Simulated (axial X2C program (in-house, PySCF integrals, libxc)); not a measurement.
**PaTe: the levels of the configuration f1 s2 d(πδ)0**

Computed with an axial X2C code built on PySCF integrals: two-component X2C with atomic mean-field Coulomb and Gaunt terms, basis Pa dyall-v3z, Te dyall-v3z (cores contracted in-house). Orbitals come from Hartree–Fock averaged over the configuration Pa f1 s2 d(πδ)0; CI then distributes these electrons over the f, s, d(πδ) shells of Pa.

R = 2.720 Å (near the minimum of the configuration average).

Lowest levels of this model:

```csv
Ω,energy (cm⁻¹),g∥,μ (D),configuration
5/2,0,4.25,-6.33,92% f1 s2
1/2,291,0.88,-6.00,93% f1 s2
3/2,334,2.58,-6.14,93% f1 s2
7/2,4797,8.01,-6.43,87% f1 s2 + 8% f1 s1 d(πδ)1
5/2,5297,5.75,-6.23,90% f1 s2 + 6% f1 s1 d(πδ)1
3/2,5713,3.42,-5.96,91% f1 s2
1/2,5949,1.12,-5.81,93% f1 s2
7/2,5982,4.20,-7.23,94% f1 s1 d(πδ)1 + 6% f2 s1
9/2,7614,8.23,-7.18,94% f1 s1 d(πδ)1 + 6% f2 s1
1/2,8131,0.16,-7.15,97% f1 s1 d(πδ)1
3/2,8182,1.69,-6.83,95% f1 s1 d(πδ)1
5/2,8574,3.27,-7.12,97% f1 s1 d(πδ)1
1/2,8972,1.69,-7.18,97% f1 s1 d(πδ)1
3/2,9236,2.75,-6.93,95% f1 s1 d(πδ)1
5/2,9527,4.55,-6.75,94% f1 s1 d(πδ)1
7/2,9601,6.99,-7.07,96% f1 s1 d(πδ)1
11/2,9984,12.15,-7.18,94% f1 s1 d(πδ)1 + 6% f2 s1
9/2,10673,10.66,-6.72,94% f1 s1 d(πδ)1 + 5% f2 s1
7/2,11111,8.73,-6.59,91% f1 s1 d(πδ)1
13/2,12928,16.00,-7.13,93% f1 s1 d(πδ)1 + 6% f2 s1
9/2,13155,9.76,-7.03,93% f1 s1 d(πδ)1 + 6% f2 s1
11/2,15214,13.74,-7.37,97% f1 s1 d(πδ)1
9/2,15364,10.97,-6.57,92% f1 s1 d(πδ)1 + 6% f2 s1
```

g∥ is the magnitude of 2⟨Lz + ge Sz⟩ for the +Ω component. μ is positive if the Te end is positive.

(1) From Ω and g∥ of the lowest level, whose 2⟨Lz + ge Sz⟩ is positive, find ⟨Sz⟩ and ⟨Lz⟩ (ge = 2.0023).

Occupations of the active spinors in the lowest level by ω, shell by shell in order of energy: -7/2: 0.00; -5/2: 0.00 0.00 0.01; -3/2: 0.00 0.00 0.02 0.00; -1/2: 0.00 0.00 0.95 0.01; 1/2: 0.01 0.00 0.93 0.01; 3/2: 0.02 0.01 0.05 0.01; 5/2: 0.95 0.00 0.02; 7/2: 0.00. The leading determinant has weight 0.91 among 190.

This point took 8.5 s on 1 thread of Arm Neoverse V2, with other jobs on the host.

There is no dynamic correlation: spin–orbit spacings and, for f shells, spacings inside one term are the most reliable numbers, splittings between terms come out too wide, and energies between configurations are not reliable, so the lowest level need not be the ground state of the molecule. At most 4 roots were kept for each Ω > 0 (twice that for Ω = 0) within 2.2 eV of the lowest, so higher up levels can be missing between those listed; levels with Ω > 0 are doubly degenerate and listed once, Ω = 0 levels singly. States that fill the shells left empty in the average are placed too high.

Results:

(1) Ω = ⟨Lz⟩ + ⟨Sz⟩ = 5/2 and ⟨Lz⟩ + ge⟨Sz⟩ = 2.125, so ⟨Sz⟩ = -0.37 and ⟨Lz⟩ = 2.87.
